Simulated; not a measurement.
Reactions of CH₇AlN₂, SMILES `[CH3][Al]([NH2])[NH2]`.

Calculated with an electronic-structure code (gas phase, PBE0-D4/def2-TZVP geometries, no zero-point term in ΔE). CBS: MP2 limit from def2 TZ/QZ plus the TZ coupled-cluster correction, frozen cores. This one scheme is used for every species. Functionals use def2-TZVPP. Triplets are unrestricted, without spin–orbit coupling. For Br outer-core shells are correlated without core-valence functions, which leaves a few kJ/mol of doubt a bond. Scalar relativity is left out up to krypton. One conformer a species, not always the lowest.

```json
{"reaction": "`[CH3][Al]([NH2])[NH2]` → `[CH2]` (triplet) + `[NH2][AlH][NH2]`", "CCSD(T)/CBS(def2) (kJ/mol)": "478"}
{"reaction": "`[CH3][Al]([NH2])[NH2]` + H₂O → `[CH3][Al]([NH2])[OH]` + NH₃", "CCSD(T)/CBS(def2) (kJ/mol)": "-49"}
{"reaction": "`[CH3][Al]([NH2])[NH2]` + H₂S → `[CH3][Al]([NH2])[SH]` + NH₃", "CCSD(T)/CBS(def2) (kJ/mol)": "-31"}
{"reaction": "`[CH3][Al]([NH2])[NH2]` + NH₃ → `[NH2][Al]([NH2])[NH2]` + CH₄", "CCSD(T)/CBS(def2) (kJ/mol)": "-84"}
{"reaction": "`[CH3][Al]([NH2])[NH2]` + HBr → `[NH2][Al]([NH2])[Br]` + CH₄", "CCSD(T)/CBS(def2) (kJ/mol)": "?"}
```

(1) Fill in the missing values. (Best estimate.)

Largest T1 diagnostic: 0.011, for `[CH2]` (triplet).

Answers

(1) The calculation gave: `[CH3][Al]([NH2])[NH2]` + HBr → `[NH2][Al]([NH2])[Br]` + CH₄: -174.0 kJ/mol.

Wall-clock times of runs on species here (2 to 11 atoms): PBE0-D4/def2-TZVPP single point (12 runs), 0.2 to 4.9 s each; PBE0-D4/def2-TZVP vibrational analysis (12 runs), 0.8 s to 3.5 min each. They ran on 2 to 4 threads of various AMD EPYC, Arm Neoverse and Intel Xeon processors (where recorded). Some hosts were shared, so the times are rough. The program was a development build.
